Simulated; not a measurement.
Consider the ligand exchange at a B–O bond: `COB(N)O[SiH3]` + NH₃ → `COB(N)N` + `O[SiH3]`.

Computed with an electronic-structure code on PBE0-D4/def2-TZVP structures; ΔE is electronic, products minus reactants. CBS: MP2 limit from def2 TZ/QZ plus the TZ coupled-cluster correction, frozen cores. This one scheme is used for every species. DFT in def2-TZVPP. One conformer a species, not always the lowest.

```
        species  ωB97M-V energy (Eh)
`COB(N)O[SiH3]`           -562.63682
            NH₃            -56.55141
      `COB(N)N`           -252.02987
      `O[SiH3]`           -367.14241
```

(1) Work out ΔE.

Largest T1 diagnostic among the species: 0.011.

Answers

(1) ΔE = (-252.02987) + (-367.14241) − (-562.63682) − (-56.55141) = 0.01595 Eh = +10.0 kcal/mol. CCSD(T)/CBS gives +10.4 kcal/mol.

In def2-TZVPP, CCSD(T) changes the Hartree–Fock value by −0.8 kcal/mol (the triples alone add +0.0 kcal/mol) and MP2 changes it by −1.4 kcal/mol. The D4 term adds +1.2 kcal/mol with B3LYP and +0.7 kcal/mol with PBE0; it sums over pairs of atoms, weighted by their polarisabilities, and B3LYP, whose exchange is more repulsive, gets the larger term.

B3LYP here is the variant with VWN-RPA as its local correlation; programs differ in this.

Wall-clock times of runs on species here: PBE0-D4/def2-TZVP vibrational analysis (3 runs), 7.5 s to 1.8 min each. They ran on 2 to 4 threads of AMD EPYC 7R13 or Arm Neoverse V2 (where recorded). Some shared hosts; development build.
